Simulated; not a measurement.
Ti(C5H4I)Cl3 (C5H4Cl3ITi). Total charge 0; singlet. Geometry PBE-D4/def2-SVP; atoms count from 1.

```xyz
14

Ti   -0.638    0.914    0.563
C     1.378   -0.144   -0.122
I     3.206    0.745    0.360
C     0.613    0.116   -1.300
C    -0.581   -0.651   -1.207
C    -0.548   -1.386    0.018
C     0.664   -1.075    0.693
H     0.884    0.812   -2.100
H    -1.408   -0.640   -1.927
H    -1.345   -2.035    0.398
H     0.981   -1.443    1.675
Cl   -0.099    1.141    2.700
Cl   -2.847    0.741    0.581
Cl   -0.261    2.905   -0.331
```

In the def2 sets I takes a core potential; there is no spin–orbit coupling.

(1) Estimate the Mulliken populations from the PBE0/def2-TZVP orbitals of the program.

(2) And the Mayer bond orders between heavy atoms (over 0.3)?

Answers

(1) 
| atom | charge (e) | d electrons |
| --- | --- | --- |
| Ti1 | 0.64 | 2.41 |
| C2 | 0.10 | – |
| I3 | 0.06 | – |
| C4 | -0.22 | – |
| C5 | -0.09 | – |
| C6 | -0.09 | – |
| C7 | -0.21 | – |
| H8 | 0.18 | – |
| H9 | 0.16 | – |
| H10 | 0.17 | – |
| H11 | 0.18 | – |
| Cl12 | -0.30 | – |
| Cl13 | -0.29 | – |
| Cl14 | -0.30 | – |
Mulliken values depend strongly on the basis.

(2) Ti1–C2 0.32 (2.38 Å); Ti1–C4 0.37 (2.38 Å); Ti1–C5 0.35 (2.36 Å); Ti1–C6 0.35 (2.37 Å); Ti1–C7 0.36 (2.38 Å); Ti1–Cl12 1.16 (2.21 Å); Ti1–Cl13 1.16 (2.22 Å); Ti1–Cl14 1.16 (2.21 Å); C2–I3 1.14 (2.09 Å); C2–C4 1.19 (1.43 Å); C2–C7 1.19 (1.43 Å); C4–C5 1.25 (1.42 Å); C5–C6 1.23 (1.43 Å); C6–C7 1.26 (1.42 Å).
